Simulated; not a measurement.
[closo-3-(CCH)B8H7]2- (C₂H₈B₈²⁻). The state is a singlet with charge -2. Geometry PBE-D4/def2-SVPD.

```xyz
18

B     1.364   -0.350    0.668
B     0.599   -1.404   -0.313
B    -0.940    1.088   -0.436
B     0.258    1.236   -1.529
B    -0.452   -0.218    0.586
B     1.403    0.016   -1.111
B     0.764    1.207    0.211
B    -0.423   -0.429   -1.311
C    -1.380   -0.631    1.754
C    -2.127   -0.961    2.689
H     2.184   -0.513    1.562
H     0.652   -2.624   -0.403
H    -1.986    1.702   -0.280
H     0.384    2.016   -2.465
H    -2.778   -1.246    3.501
H     2.426   -0.100   -1.784
H     1.181    2.196    0.811
H    -1.129   -0.987   -2.150
```

A multiply charged anion in the gas phase is held together partly by the finite basis. At PBE-D4/def2-TZVPD, r2SCAN-D4/def2-TZVPD, r2SCANh-D4/def2-TZVPD, r2SCAN0-D4/def2-TZVPD and others the highest occupied level of the charge -2 singlet lies above zero (up to 3.70 eV). The electron is either unbound and held by the finite basis, or the level is raised by self-interaction error. Another isomer (singlet) lies 0.13 eV lower at PBE0-D4/def2-TZVPD; other spin states weren't run for this one.

(1) Estimate the orbital energies around the gap (eV) with PBE-D4/def2-TZVPD, r2SCAN-D4/def2-TZVPD, r2SCANh-D4/def2-TZVPD, r2SCAN0-D4/def2-TZVPD, BHLYP-D4/def2-TZVPD.

Results:

(1) 
```
orbital  PBE-D4/def2-TZVPD  r2SCAN-D4/def2-TZVPD  r2SCANh-D4/def2-TZVPD  r2SCAN0-D4/def2-TZVPD  BHLYP-D4/def2-TZVPD
 HOMO−9              -0.10                 -0.41                  -0.90                  -1.64                -2.70
 HOMO−8               0.30                  0.08                  -0.39                  -1.09                -1.99
 HOMO−7               0.52                  0.27                  -0.21                  -0.93                -1.90
 HOMO−6               0.63                  0.38                  -0.09                  -0.79                -1.77
 HOMO−5               1.00                  0.77                   0.32                  -0.35                -1.33
 HOMO−4               1.73                  1.53                   1.09                   0.43                -0.51
 HOMO−3               1.85                  1.74                   1.39                   0.87                 0.30
 HOMO−2               2.25                  2.12                   1.74                   1.16                 0.39
 HOMO−1               2.28                  2.16                   1.78                   1.21                 0.46
   HOMO               3.70                  3.62                   3.27                   2.74                 2.02
   LUMO               5.26                  5.80                   5.86                   5.95                 5.83
 LUMO+1               5.61                  6.16                   6.23                   6.31                 6.21
 LUMO+2               5.73                  6.25                   6.30                   6.37                 6.27
 LUMO+3               5.85                  6.39                   6.44                   6.51                 6.38
 LUMO+4               5.88                  6.42                   6.47                   6.53                 6.40
 LUMO+5               6.03                  6.52                   6.57                   6.63                 6.51
```

Wall time of the runs with 18 atoms in the input: PBE-D4/def2-TZVPD single point, 5 s; r2SCAN-D4/def2-TZVPD single point, 6 s; BHLYP-D4/def2-TZVPD single point, 8 s; r2SCAN0-D4/def2-TZVPD single point, 8.5 s; r2SCANh-D4/def2-TZVPD single point, 8.5 s. They ran on 4 threads of AMD EPYC 9R45. Launch command: `dft run in.yaml --threads 4 --pin off --events-out ev --progress --plain --max-ram 8704MiB`. Each time covers all that its run computed. The hosts were shared, and the program was a development build.
